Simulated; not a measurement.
Results of a calculation; reference values are marked as such.
All-electron atom: the lawrencium ion Lr22+ in [Hg] 5f1 (the NIST ground configuration).

Level of theory: scalar-relativistic Kohn-Sham, r2SCAN, spin-polarised, spherical densities, finite nucleus; open shells are filled with parallel spins first (spin-orbit coupling, left out, can overturn this in heavy ions); meta-GGA in the generalised Kohn-Sham scheme; Fermi nuclear charge, rms radius 5.95 fm (estimated from 0.836 A^(1/3) + 0.57 fm) (a radial shooting solver on a logarithmic mesh with Libxc functionals).

Energy parts (eV):
| part | energy |
|---|---|
| total | -1015798.95 |
| kinetic | 1264074.23 |
| electron-nucleus | -2591110.56 |
| Hartree | 326462.13 |
| exchange-correlation | -15224.75 |

Orbitals (lengths in bohr, moments of r in powers of bohr; r(90%) holds 90 % of the orbital's charge):
orbital,occ.,eigenvalue (eV),r(90%),<r^2>
1s down,1,-154445.7,0.0215,0.0001869
1s up,1,-154445.7,0.0215,0.0001869
2s up,1,-30695.65,0.0753,0.002747
2s down,1,-30695.65,0.0753,0.002747
2p up,3,-24421.51,0.0761,0.002641
2p down,3,-24421.51,0.0761,0.002641
3s up,1,-8438.411,0.183,0.01765
3s down,1,-8437.981,0.183,0.01765
3p up,3,-6735.001,0.196,0.01997
3p down,3,-6734.534,0.196,0.01997
3d up,5,-5507.783,0.186,0.01685
3d down,5,-5507.422,0.186,0.01685
4s up,1,-2680.563,0.379,0.07935
4s down,1,-2680.382,0.379,0.07936
4p up,3,-2123.927,0.418,0.09579
4p down,3,-2123.818,0.418,0.09579
4d up,5,-1652.988,0.441,0.1032
4d down,5,-1652.832,0.441,0.1031
4f up,7,-1188.934,0.439,0.09549
4f down,7,-1188.578,0.438,0.09547
5s up,1,-1015.128,0.738,0.3091
5s down,1,-1013.980,0.737,0.3087
5p up,3,-828.1417,0.829,0.3878
5p down,3,-826.6786,0.828,0.3875
5d up,5,-653.3594,0.924,0.4745
5d down,5,-651.7352,0.925,0.4744
6s up,1,-498.7409,1.31,1.004
6s down,1,-497.6304,1.31,1.005
5f up,1,-482.0516,1.06,0.5985
5f down,0,-480.3159,1.06,0.5985

The highest occupied level is 5f up at -482.05 eV. The density falls to 0.001 e/bohr^3 at r = 1.85 bohr. For comparison, the ionisation energy in NIST's Atomic Spectra Database is 510 eV (theoretical). In exact Kohn-Sham theory the highest level is minus the ionisation energy, but local and semilocal functionals leave it too shallow, through self-interaction and a potential that decays too fast; potentials with the right tail come closer. Spin moment in Bohr magnetons: 1. The spin density at the nucleus is -38.20 e/bohr^3 (1s 0.12, 2s -1.54, 3s -21.56, 4s 25.66, 5s -60.09, 6s 19.21). The electron density at the nucleus is 1.782e+07 e/bohr^3 (large components only). Summed over all electrons, <r^2> = 13.74 bohr^2, which gives a Langevin (diamagnetic) susceptibility term of -10.9 x 10^-6 cm^3/mol.

Run time: the run behind this took 0.27 s (wall time) on one thread (processor not recorded).
